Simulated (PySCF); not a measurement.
# Computed properties of C4H5NSi, SMILES N#CC1=CC[SiH2]1

C₄H₅NSi, SMILES [SiH2]1CC=C1C#N. Geometry: ωB97X-D3(BJ)/def2-SVP. The structure was generated by enumeration, and PubChem lists no compound with its InChIKey, so it may never have been made. One conformer was computed; it need not be the lowest. All values are computed for the isolated molecule unless a solvent is named; none is compared with measurement here.

**Structure.** The optimised structure has Cs symmetry. All 27 harmonic modes at ωB97X-D3(BJ)/def2-SVP (PySCF) are real, so it is a minimum. With heavy atoms numbered as in [N:1]#[C:2][C:3]1=[CH:4][CH2:5][SiH2:6]1, the shortest bond between them is N1–C2 at 1.159 Å and the longest C5–Si6 at 1.910 Å.

**Vibrations.** The strongest infrared lines (harmonic, unscaled, degenerate partners summed) lie at 977 cm⁻¹ (139 km/mol, H 91 %), 2276 cm⁻¹ (120 km/mol, H 96 %), 2272 cm⁻¹ (113 km/mol, H 98 %). The softest mode is at 160 cm⁻¹ and the zero-point energy is 47.6 kcal/mol.

**Electronic structure.** HF/def2-TZVP (PySCF) places the frontier levels at -10.43 and 2.23 eV, a gap of 12.66 eV, and gives a dipole moment of 5.12 D and a mean polarisability of 71.1 bohr³. PBE/def2-TZVP (PySCF) at the same geometry gives -7.02 and -2.60 eV, so its gap is 8.24 eV narrower. An orbital gap is neither the optical nor the fundamental gap.

**Excitations.** TDDFT-PBE0/def2-SVPD (PySCF) has S1 at 5.52 eV (224 nm, f = 0.001, dark); the most intense of the 10 singlets computed lies at 5.92 eV (f = 0.19). T1 (TDA) is at 3.63 eV. TDDFT-PBE/def2-SVPD (PySCF) puts S1 at 5.08 eV. No vertical singlet excitation falls in the visible range (under 3.1 eV).

**NMR.** GIAO shifts at PBE0/pcSseg-1 (PySCF) (non-relativistic, atoms alike by connectivity averaged): ¹³C from 19.2 to 180.0 ppm against TMS; ¹H from 2.2 to 7.8 ppm against TMS; ²⁹Si at -22.2 ppm against TMS.

**Solvation.** SMD-ωB97X/def2-SVP (PySCF) gives -1.1 kcal/mol in water, -5.4 kcal/mol in acetone, -4.5 kcal/mol in tetrahydrofuran (1 M in both phases, gas-phase geometry); of these solvents acetone holds the molecule best.
